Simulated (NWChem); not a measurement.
System: C2H6AlNO; SMILES of its parts N#CC.[OH][AlH2]

Excerpt of the output:

```
             Northwest Computational Chemistry Package (NWChem) 7.3.0
             --------------------------------------------------------

 C1  symmetry detected

                             Geometry "geometry" -> ""
                             -------------------------

 Output coordinates in angstroms (scale by  1.889725989 to convert to a.u.)

  No.       Tag          Charge          X              Y              Z
 ---- ---------------- ---------- -------------- -------------- --------------
    1 Al                  13.0000    -0.58856809    -1.50495246    -0.01469974
    2 H                    1.0000    -1.35878939    -1.52654172    -1.41418981
    3 H                    1.0000    -1.40365813    -1.62927149     1.36290201
    4 O                    8.0000     1.01473980    -2.15808112    -0.06521135
    5 H                    1.0000     1.43572851    -2.50184321     0.72366032
    6 C                    6.0000     0.24787124     3.08243690    -0.02831223
    7 C                    6.0000    -0.01039248     1.65974951     0.01056871
    8 N                    7.0000    -0.21567133     0.52713536     0.03782035
    9 H                    1.0000     1.32705387     3.25951435    -0.14214266
   10 H                    1.0000    -0.09913311     3.55121457     0.90370829
   11 H                    1.0000    -0.28290831     3.53289243    -0.87943208

 Effective nuclear repulsion energy (a.u.)     191.0371795880

  pbe96 is a nonlocal functional; adding pw91lda local functional.

                                 NWChem DFT Module
                                 -----------------

 Summary of "ao basis" -> "ao basis" (spherical)
 ------------------------------------------------------------------------------
       Tag                 Description            Shells   Functions and Types
 ---------------- ------------------------------  ------  ---------------------
 Al                          6-31g*                  8       18   4s3p1d
 H                           6-31g*                  2        2   2s
 O                           6-31g*                  6       14   3s2p1d
 C                           6-31g*                  6       14   3s2p1d
 N                           6-31g*                  6       14   3s2p1d

            General Information
            -------------------
          SCF calculation type: DFT
          Wavefunction type:  closed shell.
          No. of atoms     :    11
          No. of electrons :    46
           Alpha electrons :    23
            Beta electrons :    23
          Charge           :     0
          Spin multiplicity:     1
          Use of symmetry is: off; symmetry adaption is: off
          Maximum number of iterations: 150
          AO basis - number of functions:    86
                     number of shells:    44
          Convergence on energy requested:  1.00D-06
          Convergence on density requested:  1.00D-05
          Convergence on gradient requested:  5.00D-04

              XC Information
              --------------
          PerdewBurkeErnzerhof Exchange Functional  1.000
            Perdew 1991 LDA Correlation Functional  1.000 local
           PerdewBurkeErnz. Correlation Functional  1.000 non-local

             Grid Information
             ----------------
          Grid used for XC integration:  medium
          Radial quadrature: Mura-Knowles
          Angular quadrature: Lebedev.
          Tag              B.-S. Rad. Rad. Pts. Rad. Cut. Ang. Pts.
          ---              ---------- --------- --------- ---------
          Al                  1.25       88          12.0       590
          H                   0.35       45          14.0       434
          O                   0.60       49          13.0       434
          C                   0.70       49          13.0       434
          N                   0.65       49          10.0       434
          Grid pruning is: on
          Number of quadrature shells:   554
          Spatial weights used:  Erf1

      Superposition of Atomic Density Guess
      -------------------------------------

 Sum of atomic energies:        -449.21664471

      Non-variational initial energy
      ------------------------------

 Total energy =    -451.183388
 1-e energy   =    -996.498733
 2-e energy   =     354.278165
 HOMO         =      -0.344296
 LUMO         =       0.025015

   convergence    iter        energy       DeltaE   RMS-Dens  Diis-err
 ---------------- ----- ----------------- --------- --------- ---------
 d= 0,ls=0.0,diis     1   -451.6768810985 -6.43D+02  5.56D-02  1.31D+00
 d= 0,ls=0.0,diis     2   -445.5593073496  6.12D+00  5.37D-02  2.50D+01
 d= 0,ls=0.0,diis     3   -451.5819694451 -6.02D+00  1.14D-02  2.13D+00
 d= 0,ls=0.0,diis     4   -451.7897528894 -2.08D-01  4.35D-03  4.36D-01
 d= 0,ls=0.0,diis     5   -451.8378924700 -4.81D-02  1.26D-03  1.46D-02
  Resetting Diis
 d= 0,ls=0.0,diis     6   -451.8395293634 -1.64D-03  4.54D-04  3.79D-03
 d= 0,ls=0.0,diis     7   -451.8399601107 -4.31D-04  1.70D-04  4.50D-05
 d= 0,ls=0.0,diis     8   -451.8399467660  1.33D-05  9.68D-05  1.80D-04
 d= 0,ls=0.0,diis     9   -451.8399661211 -1.94D-05  3.33D-05  1.93D-05
 d= 0,ls=0.0,diis    10   -451.8399678148 -1.69D-06  1.30D-05  4.22D-06
 d= 0,ls=0.0,diis    11   -451.8399682612 -4.46D-07  3.49D-06  2.06D-07

         Total DFT energy =     -451.839968261161
      One electron energy =    -1000.923825139905
           Coulomb energy =      404.864625673574
    Exchange-Corr. energy =      -46.817948382801
 Nuclear repulsion energy =      191.037179587972

 Numeric. integr. density =       46.000011200732

                       DFT Final Molecular Orbital Analysis
                       ------------------------------------

 Vector   21  Occ=2.000000D+00  E=-2.333304D-01
              MO Center= -2.4D-03, -1.8D+00, -5.3D-01, r^2= 2.8D+00
   Bfn.  Coefficient  Atom+Function         Bfn.  Coefficient  Atom+Function
  ----- ------------  ---------------      ----- ------------  ---------------
    27     -0.279782   4 O  pz               25      0.275733   4 O  px
     9     -0.228384   1 Al pz               19      0.212076   2 H  s
    31     -0.201598   4 O  pz               26     -0.199468   4 O  py
    20      0.195926   2 H  s                 7     -0.193376   1 Al px
    29      0.183174   4 O  px               30     -0.139055   4 O  py

[...]

                                NWChem TDDFT Module
                                -------------------

            General Information
            -------------------
           No. of orbitals :     172
            Alpha orbitals :      86
             Beta orbitals :      86
        Alpha frozen cores :       0
         Beta frozen cores :       0
     Alpha frozen virtuals :       0
      Beta frozen virtuals :       0
         Spin multiplicity :       1
    Number of AO functions :      86
        Use of symmetry is : off
      Symmetry adaption is : off
         Schwarz screening :  0.10D-07

              XC Information
              --------------
   PerdewBurkeErnzerhof Exchange Functional   1.00
     Perdew 1991 LDA Correlation Functional   1.00 local
    PerdewBurkeErnz. Correlation Functional   1.00 non-local

             TDDFT Information
             -----------------
          Calculation type : Tamm-Dancoff TDDFT
         Wavefunction type : Restricted singlets
          No. of electrons :      46
           Alpha electrons :      23
            Beta electrons :      23
              No. of roots :       8
          Max subspacesize :    5600
            Max iterations :     100
               Target root :       1
           Target symmetry : none
      Symmetry restriction : off
                 Algorithm : Optimal
        Davidson threshold :  0.10D-03

    8 smallest eigenvalue differences (eV)
--------------------------------------------------------
  No. Spin  Occ  Vir  Irrep   E(Occ)    E(Vir)   E(Diff)
--------------------------------------------------------
    1    1   23   24 a        -0.201    -0.061     3.828
    2    1   23   25 a        -0.201    -0.057     3.920
    3    1   22   24 a        -0.208    -0.061     4.010
    4    1   22   25 a        -0.208    -0.057     4.101
    5    1   21   24 a        -0.233    -0.061     4.702
    6    1   21   25 a        -0.233    -0.057     4.794
    7    1   20   24 a        -0.277    -0.061     5.893
    8    1   20   25 a        -0.277    -0.057     5.985
--------------------------------------------------------

  Entering Davidson iterations
  Restricted singlet excited states

  Iter   NTrls   NConv    DeltaV     DeltaE      Time
  ----  ------  ------  ---------  ---------  ---------
    1      8       0     0.67E-01   0.10+100        5.3
    2     16       0     0.15E-01   0.53E-02        5.9
    3     24       0     0.24E-02   0.39E-03        5.6
    4     32       5     0.20E-03   0.59E-05        5.0
    5     35       8     0.45E-04   0.47E-07        3.6
  ----  ------  ------  ---------  ---------  ---------
  Convergence criterion met

  Ground state a        -451.839968261161 a.u.

  ----------------------------------------------------------------------------
  Root   1 singlet a              0.142446553 a.u.                3.8762 eV
  ----------------------------------------------------------------------------
     Transition Moments    X  0.08329   Y -0.18784   Z  0.09200
     Dipole Oscillator Strength                    0.0048134829
     Electric Quadrupole                           0.0000000095
     Magnetic Dipole                               0.0000001918
     Total Oscillator Strength                     0.0048136842

     Occ.   22  a   ---  Virt.   24  a        0.14947
     Occ.   23  a   ---  Virt.   24  a        0.97612
     Occ.   23  a   ---  Virt.   25  a        0.14255
  ----------------------------------------------------------------------------
  Root   2 singlet a              0.148681160 a.u.                4.0458 eV
  ----------------------------------------------------------------------------
     Transition Moments    X -0.14567   Y -0.09692   Z -0.00093
     Dipole Oscillator Strength                    0.0030344728
     Electric Quadrupole                           0.0000000178
     Magnetic Dipole                               0.0000000551
     Total Oscillator Strength                     0.0030345458

     Occ.   21  a   ---  Virt.   25  a       -0.05718
     Occ.   22  a   ---  Virt.   24  a        0.78411
     Occ.   22  a   ---  Virt.   25  a        0.19540
     Occ.   23  a   ---  Virt.   25  a       -0.58173
  ----------------------------------------------------------------------------
  Root   3 singlet a              0.150271687 a.u.                4.0891 eV
  ----------------------------------------------------------------------------
     Transition Moments    X -0.12601   Y -0.49371   Z -0.02244
     Dipole Oscillator Strength                    0.0260606226
     Electric Quadrupole                           0.0000000027
     Magnetic Dipole                               0.0000000090
     Total Oscillator Strength                     0.0260606342

     Occ.   21  a   ---  Virt.   24  a       -0.08488
     Occ.   21  a   ---  Virt.   25  a       -0.10758
     Occ.   22  a   ---  Virt.   24  a       -0.57415
     Occ.   22  a   ---  Virt.   25  a        0.50919
     Occ.   23  a   ---  Virt.   24  a        0.16131
     Occ.   23  a   ---  Virt.   25  a       -0.60198
  ----------------------------------------------------------------------------
  Root   4 singlet a              0.152544371 a.u.                4.1509 eV
  ----------------------------------------------------------------------------
     Transition Moments    X  0.18539   Y  0.45998   Z -0.07464
     Dipole Oscillator Strength                    0.0255792652
     Electric Quadrupole                           0.0000000134
     Magnetic Dipole                               0.0000000132
     Total Oscillator Strength                     0.0255792918

     Occ.   21  a   ---  Virt.   24  a        0.06567
     Occ.   21  a   ---  Virt.   25  a        0.10244
     Occ.   22  a   ---  Virt.   24  a        0.16120
     Occ.   22  a   ---  Virt.   25  a        0.83630
     Occ.   23  a   ---  Virt.   24  a       -0.11197
     Occ.   23  a   ---  Virt.   25  a        0.49128
  ----------------------------------------------------------------------------
  Root   5 singlet a              0.175078736 a.u.                4.7641 eV
  ----------------------------------------------------------------------------
     Transition Moments    X  0.13497   Y -0.24785   Z -0.04212
     Dipole Oscillator Strength                    0.0095033698
     Electric Quadrupole                           0.0000000226
     Magnetic Dipole                               0.0000000480
     Total Oscillator Strength                     0.0095034404

     Occ.   21  a   ---  Virt.   24  a        0.89287
     Occ.   21  a   ---  Virt.   25  a       -0.44071
  ----------------------------------------------------------------------------
  Root   6 singlet a              0.182529642 a.u.                4.9669 eV
  ----------------------------------------------------------------------------
     Transition Moments    X  0.16472   Y  0.81621   Z  0.16886
     Dipole Oscillator Strength                    0.0878394348
     Electric Quadrupole                           0.0000000378
     Magnetic Dipole                               0.0000000073
     Total Oscillator Strength                     0.0878394799

     Occ.   20  a   ---  Virt.   24  a        0.07848
     Occ.   21  a   ---  Virt.   24  a       -0.42190
     Occ.   21  a   ---  Virt.   25  a       -0.87640
     Occ.   22  a   ---  Virt.   24  a        0.05222
     Occ.   22  a   ---  Virt.   26  a       -0.05416
     Occ.   23  a   ---  Virt.   25  a        0.16173
  ----------------------------------------------------------------------------
  Root   7 singlet a              0.220085741 a.u.                5.9888 eV
  ----------------------------------------------------------------------------
     Transition Moments    X -0.07188   Y -0.43169   Z  0.01884
     Dipole Oscillator Strength                    0.0281535544
     Electric Quadrupole                           0.0000000146
     Magnetic Dipole                               0.0000000492
     Total Oscillator Strength                     0.0281536182

     Occ.   20  a   ---  Virt.   24  a        0.97685
     Occ.   20  a   ---  Virt.   25  a        0.15787
     Occ.   21  a   ---  Virt.   25  a        0.05261
     Occ.   22  a   ---  Virt.   26  a        0.07137
     Occ.   22  a   ---  Virt.   27  a       -0.05247
  ----------------------------------------------------------------------------
  Root   8 singlet a              0.224077778 a.u.                6.0975 eV
  ----------------------------------------------------------------------------
     Transition Moments    X -0.02224   Y -0.16575   Z  0.21722
     Dipole Oscillator Strength                    0.0112268236
     Electric Quadrupole                           0.0000000566
     Magnetic Dipole                               0.0000000005
     Total Oscillator Strength                     0.0112268807

     Occ.   20  a   ---  Virt.   24  a        0.15017
     Occ.   20  a   ---  Virt.   25  a       -0.97012
     Occ.   22  a   ---  Virt.   26  a        0.08466
     Occ.   23  a   ---  Virt.   26  a        0.06195
     Occ.   23  a   ---  Virt.   27  a       -0.09802
     Occ.   23  a   ---  Virt.   28  a        0.05473
     Occ.   23  a   ---  Virt.   31  a       -0.05901

              Target root =      1
          Target symmetry = none
      Ground state energy =   -451.839968261161
        Excitation energy =      0.142446553386
     Excited state energy =   -451.697521707775

  stored tddft:energy   -451.69752170777531
```

Level: PBE/6-31G* (spherical d), TDA. Coordinates come from a PBE0/def2-SVP optimisation.

Question: Which NWChem input produces such a log?

Answer: This is not unique; one that fits is the input that was run:
```
start job
memory heap 200 mb stack 900 mb global 1100 mb
geometry units angstroms noautoz
  Al    -0.489240    -1.551593    -0.250694
  H     -1.135797    -1.563681    -1.711549
  H     -1.417513    -1.710133     1.049609
  O      1.123410    -2.178399    -0.171961
  H      1.480830    -2.527638     0.645355
  C      0.266681     3.048122    -0.127558
  C      0.030404     1.621093    -0.131121
  N     -0.157054     0.485085    -0.137617
  H      1.348467     3.244003    -0.145408
  H     -0.167142     3.496848     0.777577
  H     -0.196580     3.503255    -1.014849
end
basis spherical
  Al library 6-31g*
  H library 6-31g*
  O library 6-31g*
  C library 6-31g*
  N library 6-31g*
end
dft
  xc xpbe96 cpbe96
  iterations 150
end
tddft
  cis
  nroots 8
  notriplet
end
task tddft energy
```
